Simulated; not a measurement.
Reaction (substitution at a C–C bond): `C=CC(O)=S` + `OBS` → `C=CSBO` + `OC=S`

Gas-phase electronic energies from the program, PBE0-D4/def2-TZVP geometries. CBS: MP2 limit from def2 TZ/QZ plus the TZ coupled-cluster correction, frozen cores. This one scheme is used for every species. Functionals use def2-TZVPP. Each species was taken in one conformer, which may not be the lowest.

`C=CC(O)=S`:

Z-matrix (Å, degrees):
```
C
C 1 1.328
H 1 1.085 2 120.5
H 1 1.083 2 121.0 3 180.0
C 2 1.463 1 123.6 3 -0.0
H 2 1.086 1 121.2 3 -180.0
S 5 1.633 2 127.1 1 0.1
O 5 1.334 2 110.5 1 -179.9
H 8 0.969 5 106.9 2 180.0
```

`OBS`:

Cartesian coordinates in Å:
```
O 0.377 -1.403 -0.348
B 0.213 -0.210 0.265
S -0.705 1.139 -0.524
H -0.025 -1.476 -1.218
H 0.693 -0.067 1.348
H -0.553 2.017 0.478
```

`C=CSBO`:

```xyz
10

C    -0.348   -0.433   -1.558
C     0.841   -0.676   -1.020
S     1.453   -0.323    0.589
B     0.194    0.495    1.574
O    -1.051    0.796    1.134
H    -0.531   -0.734   -2.583
H    -1.148    0.053   -1.020
H     1.612   -1.169   -1.606
H     0.557    0.760    2.685
H    -1.581    1.232    1.806
```

`OC=S`:

```xyz
5

O    -0.522    0.841   -0.184
C     0.248   -0.239   -0.066
S     1.419   -0.619   -1.096
H    -1.158    0.874    0.541
H     0.014   -0.857    0.806
```

```
             level  ΔE (kJ/mol)  difference from CCSD(T)/CBS
         r2SCAN-D4         68.8                          3.2
           PBE0-D4         66.5                          0.9
           ωB97X-V         67.5                          1.9
            r2SCAN         68.9                          3.3
     HF/def2-TZVPP         75.2                          9.6
    MP2/def2-TZVPP         67.0                          1.4
SCS-MP2/def2-TZVPP         65.1                         -0.5
CCSD(T)/def2-TZVPP         66.8                          1.2
     HF/def2-QZVPP         74.0                          8.4
SCS-MP2/def2-QZVPP         64.1                         -1.5
       CCSD(T)/CBS         65.6                            0
```

Largest T1 diagnostic among the species: 0.018.

From PBE to PBE0 (25 % exact exchange), in def2-TZVPP and without D4, ΔE moves by +4.7 kJ/mol. In def2-TZVPP, CCSD(T) changes the Hartree–Fock value by −8.4 kJ/mol (the triples alone add −0.5 kJ/mol) and MP2 changes it by −8.2 kJ/mol.

CCSD(T)/CBS has its own doubt, a few kJ/mol and more with outer-core shells, so smaller differences from it don't rank the levels.

Wall times of runs on species here (5 to 10 atoms): PBE0-D4/def2-TZVPP single point (4 runs), 0.85 to 4 s each on 2 to 4 threads; r2SCAN-D4/def2-TZVPP single point (4 runs), 1.4 to 7.5 s each on 2 to 4 threads; PBE0-D4/def2-TZVP relaxation (4 runs), 6 to 32 s each on 2 to 4 threads; MP2/def2-QZVPP single point (3 runs), 4.2 to 34 s each on 2 to 4 threads; CCSD(T)/def2-QZVPP single point, 38 s on 2 threads; CCSD(T)/def2-TZVPP single point (4 runs), 5 s to 2.7 min each on 2 to 4 threads. They ran on various Arm Neoverse and Intel Xeon processors (where recorded). Some hosts were shared, and the program was a development build.
